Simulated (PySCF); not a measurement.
Static polarisabilities and like-pair C6 coefficients by linear response at CAM-B3LYP/def2-SVPD (PySCF, frozen core in the response, non-relativistic, gas phase), PBE0-D3(BJ)/def2-SVP geometries, one conformer each; atomic units unless stated. Spin–orbit coupling is left out although an atom past zinc is present.

```
label              species     α    C6
    P     `C[C](=O)[GeH3]`  61.5  1380
    Q      `C#C/C=C\OCC=O`  83.6  2581
    R            `C=CCOCC`  69.6  2029
    S       `C[C@H]1CCOC1`  62.6  1806
    T  `[CH3][GeH2][CH]=O`  60.4  1349
    U      `Cc1cccc(=O)o1`  78.3  2365
```

Estimate the unlike-pair coefficients by the rule C6(AB) = 2·C6(AA)·C6(BB) / [C6(AA)·αB/αA + C6(BB)·αA/αB], and compare with the geometric mean, for PQ, PR, PT, QU, RS, RT, ST and TU.

```json
{"pair": "PQ", "combination rule": "1887", "geometric mean": "1887", "ratio": "1.000"}
{"pair": "PR", "combination rule": "1669", "geometric mean": "1673", "ratio": "0.998"}
{"pair": "PT", "combination rule": "1364", "geometric mean": "1364", "ratio": "1.000"}
{"pair": "QU", "combination rule": "2470", "geometric mean": "2470", "ratio": "1.000"}
{"pair": "RS", "combination rule": "1912", "geometric mean": "1914", "ratio": "0.999"}
{"pair": "RT", "combination rule": "1651", "geometric mean": "1654", "ratio": "0.998"}
{"pair": "ST", "combination rule": "1551", "geometric mean": "1560", "ratio": "0.994"}
{"pair": "TU", "combination rule": "1785", "geometric mean": "1786", "ratio": "1.000"}
```

The rule is exact for one-pole polarisabilities and never exceeds the geometric mean; the two meet where both partners have the same effective excitation energy. These unlike-pair values are estimates, not computed integrals.

Run times: 6 timed runs behind this (TDDFT CAM-B3LYP/def2-SVPD; inputs of 10 to 16 atoms) needed 27 to 78 s of wall time each (median 62 s), on one thread of Arm Neoverse V2 (where recorded). Some hosts were shared, so the times are rough.
